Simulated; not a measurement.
Reactions of CH$_{3}$BOTe, SMILES `O=CB[TeH]`.

Computed with an electronic-structure code on PBE0-D4/def2-TZVP structures; ΔE is electronic, products minus reactants. CCSD(T)/CBS adds triple-zeta CCSD(T) − MP2 to the extrapolated MP2 energy (def2 sets, frozen cores). This one scheme is used for every species. Double bonds are as drawn, so ΔE can hold a change between cis and trans. DFT in def2-TZVPP. def2 core potentials past Kr. For Ge, I, Te outer-core shells are correlated without core-valence functions, which leaves a few kJ/mol of doubt a bond. Scalar relativity is left out up to krypton. One conformer a species, not always the lowest.

```csv
reaction,CCSD(T)/CBS(def2) (kcal/mol)
`O=CB[TeH]` + CH₄ → `CB[TeH]` + `C=O`,-0.4
`O=CB[TeH]` + `NCF` → `NC(F)[TeH]` + `BC=O`,34.4
`O=CB[TeH]` + `OCC1CO1` → `O=COCC1CO1` + `B[TeH]`,-10.3
`O=CB[TeH]` + `C/C=N/C` → `C/C=N\C[TeH]` + `BC=O`,30.0
`O=CB[TeH]` + `C[O][GeH3]` → `[GeH3][O]C[TeH]` + `BC=O`,28.2
`O=CB[TeH]` + `[CH3][AlH][OH]` → `OB[TeH]` + `[CH3][AlH][CH]=O`,?
`O=CB[TeH]` + `[AlH2][CH2][SiH3]` → `[SiH3][CH2][AlH][TeH]` + `BC=O`,-11.6
`O=CB[TeH]` + `BO` → `OB[TeH]` + `BC=O`,8.2
`O=CB[TeH]` + `[F][Al]1[CH2][O]1` → `O=CBF` + `[TeH][Al]1[CH2][O]1`,?
`O=CB[TeH]` + `CI` → `[TeH]CI` + `BC=O`,?
```

Fill in the missing values. (An estimate is asked.)

Computed: `O=CB[TeH]` + `[CH3][AlH][OH]` → `OB[TeH]` + `[CH3][AlH][CH]=O`: +11.5 kcal/mol; `O=CB[TeH]` + `[F][Al]1[CH2][O]1` → `O=CBF` + `[TeH][Al]1[CH2][O]1`: -1.3 kcal/mol; `O=CB[TeH]` + `CI` → `[TeH]CI` + `BC=O`: +30.3 kcal/mol.

Largest T1 diagnostic: 0.021, for `BC=O`.

Wall times of runs on species here (4 to 13 atoms): PBE0-D4/def2-TZVPP single point (25 runs), 0.25 to 21 s each on 2 to 4 threads, plus one NVIDIA H100 GPU for one of the runs; PBE0-D4/def2-TZVP vibrational analysis (21 runs), 1.7 s to 3 min each on 2 to 4 threads. They ran on various AMD EPYC, Arm Neoverse and Intel Xeon processors (where recorded). Some hosts and some GPUs were shared with other jobs. The program was a development build.
